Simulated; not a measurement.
Basis sets compared for Au(CO)(SH) (CHAuOS). Total charge 0; singlet. Geometry PBE-D4/def2-TZVP. The program on 4 threads of Arm Neoverse V2 on a shared host; times are rough, and most runs start from earlier orbitals.

```xyz
5

Au    0.1931   -0.1716   -0.0058
C     0.4891    0.8354   -1.6041
O     0.6498    1.4502   -2.5570
S    -0.1153   -1.3971    1.8802
H    -1.2167   -0.7168    2.2866
```

In the def2 sets Au takes a core potential; there is no spin–orbit coupling.

Binding counts from free atoms (Au doublet, C triplet, O triplet, S triplet, H doublet) in the same basis, without a counterpoise term.

```tsv
level	functions	energy (Eh)	HOMO (eV)	LUMO (eV)	binding per atom (eV)	wall time
PBE-D4/def2-SVP	83	-647.4520	-5.68	-3.15	4.06	0.6 s
PBE0-D4/def2-SVP	83	-647.4252	-6.66	-2.32	3.84	0.8 s
```

(1) Estimate the rows for PBE-D4/def2-TZVP (with forces), PBE0-D4/def2-TZVP.

Answers

(1) 
```csv
level,functions,energy (Eh),HOMO (eV),LUMO (eV),binding per atom (eV),wall time
PBE-D4/def2-TZVP (with forces),145,-647.7372,-5.83,-3.24,4.07,1.1 s
PBE0-D4/def2-TZVP,145,-647.7097,-6.81,-2.37,3.86,1.2 s
```
